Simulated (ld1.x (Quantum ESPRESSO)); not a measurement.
Building the TM potential for Sn (Z = 50) (PBEsol, fully relativistic).

* Element: tin
* Generator: ld1.x (Quantum ESPRESSO) 7.5
* Type: norm-conserving Troullier–Martins (Kleinman–Bylander form)
* Functional: PBEsol
* Relativity: fully relativistic
* Frozen core: [Ar] 3d10
* Valence charge: 22
* Reference configuration: 4s2 4p6 4d10 5s2 5p1 (charge +1)
* Partial waves: 4p (bound): rc 1.30 bohr; 4d (bound): rc 1.50 bohr; 4s (bound): rc 1.05 bohr
* Local potential: the s channel
* Core correction: Bessel-smoothed model core inside 0.65 bohr

Open shells are filled in proportion to 2j + 1 (rel_dist='average').

Occupied shells without a wave of their own: 5p, 5s. They enter only through the test configuration that unscreens the potential, and ld1.x also counts them in the model core charge.

All-electron outer shells of the reference configuration (PBEsol, scalar-relativistic, ld1.x):

| shell | level (eV) | outermost node (bohr) | outermost maximum (bohr) |
| --- | --- | --- | --- |
| 3d | -481.42 | – | 0.25 |
| 4s | -141.76 | 0.40 | 0.74 |
| 4p | -97.58 | 0.41 | 0.79 |
| 4d | -33.78 | 0.39 | 0.88 |
| 5s | -17.88 | 0.98 | 1.99 |
| 5p | -10.28 | 1.08 | 2.43 |

Problem. Does the generator finish with these settings?

Solution. Yes, a potential is produced.

Problem. Tests: 4s2 4p6 4d10 5s2 5p2; 4s2 4p6 4d10 5s2 5p0; 4s2 4p6 4d10 5s1 5p0; 4s2 4p6 4d9 5s2 5p2; 4s2 4p6 4d10 5s1 5p2; 4s2 4p6 4d10 5s2 5p1.5; 4s2 4p6 4d9 5s2 5p3. Which has the largest error in its energy relative to the reference configuration, and how large is it?

Solution. 4s2 4p6 4d10 5s1 5p0, with -2176 meV (all-electron minus pseudo) on +45.00 eV.

A Bessel basis up to 400 Ry misses an occupied level by 0.02 Ry, so cutoffs and ghosts were not judged. The potential misses its own reference levels by up to 0.7 eV. ld1.x takes every shell without a wave as core, so the model core holds the 5p, 5s electrons as well and exchange and correlation see them twice. This cancels in the reference configuration, but the file is broken for other ones, and its errors say nothing about a proper core correction.

Cost: the calculation behind this took 4.4 s of wall time on one thread (processor not recorded).
